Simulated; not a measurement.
The same hydrolysis along the group N, As, Sb.

Isolated molecules relaxed with PBE0-D4/def2-TZVP; ΔE leaves out vibrations. CCSD(T)/CBS adds triple-zeta CCSD(T) − MP2 to the extrapolated MP2 energy (def2 sets, frozen cores). This one scheme is used for every species. Functionals use def2-TZVPP. Elements past krypton have def2 core potentials. For As, Sb outer-core shells are correlated without core-valence functions, which leaves a few kJ/mol of doubt a bond. Scalar relativity is left out up to krypton. One conformer a species, not always the lowest.

```json
{"reaction": "`N[SiH2]CO` + H₂O → `OC[SiH2]O` + NH₃", "MP2/CBS(def2) (kcal/mol)": "-8.5", "r2SCAN-D4 (kcal/mol)": "-9.4"}
{"reaction": "`OC[SiH2][AsH2]` + H₂O → `OC[SiH2]O` + `[AsH3]`", "MP2/CBS(def2) (kcal/mol)": "-12.2", "r2SCAN-D4 (kcal/mol)": "-14.0"}
{"reaction": "`OC[SiH2][SbH2]` + H₂O → `OC[SiH2]O` + `[SbH3]`", "MP2/CBS(def2) (kcal/mol)": "-9.7", "r2SCAN-D4 (kcal/mol)": "-12.4"}
```

Q: Give the CCSD(T)/CBS values in the same order. (An estimate is asked.)

A: Computed: -8.7, -12.8, -10.8 kcal/mol.

Largest T1 diagnostic: 0.014, for `[SbH3]`.

Wall times of runs on species here (3 to 11 atoms): PBE0-D4/def2-TZVPP single point (8 runs), 0.2 to 4.1 s each; CCSD(T)/def2-TZVPP single point (8 runs), 0.3 s to 7.9 min each. They ran on 2 to 4 threads of various AMD EPYC and Arm Neoverse processors (where recorded). Some hosts were shared, so the times are rough. The program was a development build.
